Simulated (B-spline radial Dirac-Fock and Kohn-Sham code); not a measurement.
Calculated with a radial finite-basis atomic code, using ΔSCF Dirac-Fock with Breit, self-energy and vacuum polarisation, finite nucleus, configuration average. Free neutral atoms.

Task: Order these X-ray lines by photon energy, lowest first.
A. Fr Lγ1
B. Th Lβ7
C. Th Lβ2
D. Cd Kβ3
E. Np Lβ4
F. Am Lγ3

Result: C (15618.8 eV), B (16001.7 eV), E (17060.6 eV), A (17297.2 eV), F (22641.8 eV), D (26056.2 eV).
